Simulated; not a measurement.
Kinetic energies: the exact non-interacting value of the Kohn-Sham orbitals and orbital-free approximations, as 100 (|E| - |E exact|)/|E exact|, negative where the magnitude is too small. Species: Au [Xe] 4f14 5d10 6s1; Ga2+ [Ar] 3d10 4s1; Sb4+ [Kr] 4d10 5s1; Ra [Rn] 7s2. Method: non-relativistic Kohn-Sham, PBE, spin-polarised, spherical densities, point nucleus; computed with a radial shooting solver on a logarithmic mesh with Libxc functionals. Every spin shell is full or empty, so the densities are truly spherical. Functionals are evaluated on that one density, not self-consistently.

functional            Au     Ga2+     Sb4+       Ra
exact (hartree)  17864.8  1922.35  6309.72  23093.3
Thomas-Fermi       -4.65    -6.26    -5.26    -4.46
von Weizsacker    -64.44   -51.16   -58.68   -65.72
TF + vW           +30.91   +42.57   +36.06   +29.82
TF + vW/5          +2.47    +3.51    +3.00    +2.40
LC94               +0.01    -0.08    +0.07    +0.04
revAPBEK           +0.17    +0.25    +0.30    +0.19
Perdew 92          -0.69    -0.82    -0.66    -0.64
Thakkar            -0.79    -0.53    -0.57    -0.79

Timing: 4 timed runs behind this took 0.25 to 0.45 s of wall time each, on one thread (processor not recorded).
